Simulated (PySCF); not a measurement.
PySCF was given this input:
```python
from pyscf import gto, scf

mol = gto.Mole()
mol.atom = '''
    C    -0.123141   -0.010951    0.905066
    Cl   -0.001352    1.466673   -0.181817
    Cl   -0.007831   -1.461693   -0.218129
    H     1.404004   -0.022953    1.600484
'''
mol.basis = 'def2-svp'
mol.charge = -1
mol.spin = 0
mol.verbose = 4
mol.build()

mf = scf.RHF(mol)
mf.kernel()
mo_i, mo_e, stable_i, stable_e = mf.stability(internal=True, external=True, return_status=True, nroots=6, tol=1e-6)
print('internally stable:', stable_i, ' externally stable:', stable_e)
if not stable_e:
    umf = mf.to_uhf() if not hasattr(mf, 'xc') else mf.to_uks()
    umf.scf_summary = {}
    umf.kernel(umf.make_rdm1(mo_e, umf.mo_occ))
```

The C-H bond of this CHCl2 anion is stretched to 1.5 times its length. The RHF solution is unstable towards UHF, and the UHF run that follows ends lower in energy. The questions below are about the RHF solution.

Question: What HOMO-LUMO gap does RHF/def2-SVP in PySCF give?

Answer: 11.65 eV

Question: What is the computed HOMO energy (RHF/def2-SVP)?

Answer: -2.66 eV

Question: Predict the number of basis functions from HF/def2-SVP.

Answer: 55

Question: What is the computed nuclear repulsion energy (HF/def2-SVP)?

Answer: 119.4620 Eh

Question: Estimate the total energy of the RHF/def2-SVP solution, before the UHF run.

Answer: -1913.970012 Ry
